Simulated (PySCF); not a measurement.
## Computed properties of CsBr, SMILES [Br][Cs]

CsBr, SMILES [Cs][Br]. Geometry: B3LYP-D3(BJ)/def2-TZVPD. The def2 effective core potentials stand for the cores of Cs; spin–orbit coupling is left out. The values are those of a single conformer. All values are computed for the isolated molecule unless a solvent is named; none is compared with measurement here.

**Structure.** The optimised structure has C∞v symmetry. All 1 harmonic modes at B3LYP-D3(BJ)/def2-TZVPD (PySCF) are real, so it is a minimum.

**Vibrations.** The strongest infrared lines (harmonic, unscaled, degenerate partners summed) lie at 140 cm⁻¹ (29 km/mol, Br 62 %, Cs 38 %). The softest mode is at 140 cm⁻¹ and the zero-point energy is 0.2 kcal/mol.

**Electronic structure.** HF/def2-TZVPD (PySCF) places the frontier levels at -8.34 and -0.27 eV, a gap of 8.07 eV, and gives a dipole moment of 11.84 D and a mean polarisability of 52.1 bohr³. PBE/def2-TZVPD (PySCF) at the same geometry gives -4.57 and -1.70 eV, so its gap is 5.20 eV narrower. An orbital gap is neither the optical nor the fundamental gap.

**Excitations.** TDA-M06-2X/def2-TZVPD (PySCF) has S1 at 3.97 eV (312 nm, f = 0.022, weak); the most intense of the 10 singlets computed lies at 4.12 eV (f = 0.05). Strengths of degenerate partners are summed. T1 (TDA) is at 3.97 eV. TDA-PBE/def2-TZVPD (PySCF) puts S1 at 2.87 eV. With TDA-M06-2X no vertical singlet excitation falls in the visible range (under 3.1 eV), while TDA-PBE's S1 does.
